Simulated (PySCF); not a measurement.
## Radial density of Th⁸⁷⁺ (thorium, charge +87)

BP86, [He] 2s1, 2S determinant. Computed with PySCF 2.14 in an uncontracted even-tempered set (17 s from 77 bohr⁻², ratio 2.2; 8 p from 120 bohr⁻², ratio 2.4; 5 d from 350 bohr⁻², ratio 2.4; 5 f from 520 bohr⁻², ratio 2.4; 4 g from 780 bohr⁻², ratio 2.4), with the non-relativistic Hamiltonian (point nucleus).

```tsv
r (bohr)	4πr²ρ (e/bohr)	4πr²(ρα − ρβ)
0.000266	0.4146	0.0239
0.000448	1.135	0.0654
0.000753	3.040	0.1749
0.00127	7.841	0.4502
0.00213	18.98	1.0835
0.00358	41.30	2.3156
0.00603	75.06	3.9751
0.0101	100.5	4.3477
0.0171	79.93	1.2455
0.0287	29.51	1.7580
0.0482	17.06	14.6861
0.0811	11.58	11.5639
0.136	0.9105	0.9105
0.230	0.002835	0.0028
```

A non-relativistic calculation at this Z misses sizeable relativistic shifts.
